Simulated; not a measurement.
Es, 99 electrons, occupied as [Xe] 4f14 5d10 5f11.5 6s1.5 6p6 7s2 (fractional occupations, a model configuration). All-electron calculation, Dirac Kohn-Sham, LDA (Slater exchange, Perdew-Wang correlation), spin-unpolarised, spherical densities, finite nucleus; open shells are shared between the two j in proportion to 2j + 1; Fermi nuclear charge, rms radius 5.85 fm (estimated from 0.836 A^(1/3) + 0.57 fm). Program: a radial shooting solver on a logarithmic mesh with Libxc functionals.

Spin-orbit splittings of the eigenvalues, e(l+1/2) - e(l-1/2), with zeta = 2 splitting/(2l+1) and mean radii in bohr:

shell	occ.	splitting (eV)	zeta (eV)	<r> j=l-1/2	<r> j=l+1/2
2p	6	5543	3696	0.04026	0.05149
3p	6	1301	867.6	0.1229	0.1430
3d	10	252.3	100.9	0.1227	0.1285
4p	6	351.9	234.6	0.2809	0.3196
4d	10	62.85	25.14	0.3134	0.3245
4f	14	17.35	4.956	0.3077	0.3130
5p	6	90.84	60.56	0.5959	0.6776
5d	10	13.45	5.379	0.7430	0.7713
5f	11.5	1.769	0.5054	1.146	1.200
6p	6	13.78	9.189	1.431	1.722
6d	0	0.4228	0.1691	3.533	4.030
7p	0	0.6304	0.4202	5.280	6.484

Timing: the calculation behind this needed 0.31 s (wall time) on one thread (processor not recorded).
